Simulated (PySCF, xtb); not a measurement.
C₂H₅FTe, SMILES CC[Te]F. Other conformers were not sampled.

Harmonic wavenumbers (cm⁻¹) from xtb 6.7.1 with GFN2-xTB at its own minimum, in rising order: 56, 142, 244, 254, 477, 522, 713, 965, 1006, 1078, 1216, 1227, 1408, 1440, 1486, 1493, 3005, 3008, 3012, 3028, 3041.

Q: What does PBE-D3(BJ)/def2-SVP (PySCF) give at its own minimum? (The exact figures need the calculation; the answer reports its results.)

A: 69, 147, 253, 265, 482, 578, 695, 919, 950, 1036, 1163, 1199, 1335, 1384, 1406, 1429, 2967, 2992, 3054, 3063, 3082. Paired by order, the mean absolute difference is 37 cm⁻¹ and the zero-point energies are 41.2 and 40.7 kcal/mol.
